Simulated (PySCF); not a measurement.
From one molecule to another.

First species: C5H3FO.
SMILES: `C#CC(=O)/C=C\F`

Second species: C₄H₅F₃.
Atom-mapped SMILES: `[CH2:1]=[CH:2][CH2:3][C:4]([F:5])([F:6])[F:7]` (hydrogens: H8, H9 on C1; H10 on C2; H11, H12 on C3)

Levels: CAM-B3LYP/def2-SVPD for dipole moment, HOMO energy, LUMO energy, HOMO–LUMO gap, static isotropic polarisability and electronic spatial extent ⟨r²⟩ about the centre of nuclear charge; TDDFT CAM-B3LYP/def2-SVPD for lowest singlet excitation; TDA CAM-B3LYP/def2-SVPD for lowest triplet excitation (Tamm–Dancoff); GFN2-xTB for rotational constant A and rotational constant C. Geometries: GFN2-xTB. Each species is one conformer at its optimised geometry, gas phase, non-relativistic unless stated. Electronic properties by PySCF.

The conformers computed, where there is a choice (atom-mapped SMILES and torsion angles):
- `[CH:1]#[C:2][C:3](=[O:4])/[CH:5]=[CH:6]\[F:7]`: C2–C3–C5–C6 0°
- `[CH2:1]=[CH:2][CH2:3][C:4]([F:5])([F:6])[F:7]`: C1–C2–C3–C4 123°, C2–C3–C4–F5 179°

```tsv
property	column X	column Y
dipole moment	3.18 D	2.48 D
HOMO energy	-9.61 eV	-9.52 eV
LUMO energy	-1.34 eV	0.90 eV
HOMO–LUMO gap	8.27 eV	10.42 eV
lowest singlet excitation	3.81 eV	7.68 eV
lowest triplet excitation (Tamm–Dancoff)	3.28 eV	4.50 eV
static isotropic polarisability	62.0 au	51.7 au
electronic spatial extent ⟨r²⟩ about the centre of nuclear charge	712 bohr²	770 bohr²
rotational constant A	3.745 GHz	5.005 GHz
rotational constant C	1.531 GHz	1.649 GHz
```

Question: Which column belongs to which species?

Answer: Column X is the first species and column Y the second. The first has 10 atoms and 50 electrons, the second 12 and 56.

Question: How does each property change from the first species to the second?

Answer: dipole moment -0.70 D; HOMO energy +0.09 eV; LUMO energy +2.24 eV; HOMO–LUMO gap +2.15 eV; lowest singlet excitation +3.87 eV; lowest triplet excitation (Tamm–Dancoff) +1.22 eV; static isotropic polarisability -10.3 au; electronic spatial extent ⟨r²⟩ about the centre of nuclear charge +58 bohr²; rotational constant A +1.260 GHz; rotational constant C +0.118 GHz.

On the first: The principal polarisabilities are 37.9, 71.6 and 76.5 au; their mean is the isotropic value. S1 lies 4.46 eV below the HOMO–LUMO gap; its leading configuration is HOMO→LUMO, weight 0.94.

On the second: The principal polarisabilities are 43.3, 47.2 and 64.6 au; their mean is the isotropic value. No computed singlet falls in the visible range (750 to 380 nm, 1.65 to 3.26 eV); S1 lies 4.42 eV above its blue end.

Of two timed runs behind this (TDDFT CAM-B3LYP/def2-SVPD; inputs of 10 to 12 atoms), the shorter took 23 s of wall time and the longer 31 s, on one thread of Arm Neoverse V2 (where recorded). Some hosts were shared, so the times are rough.
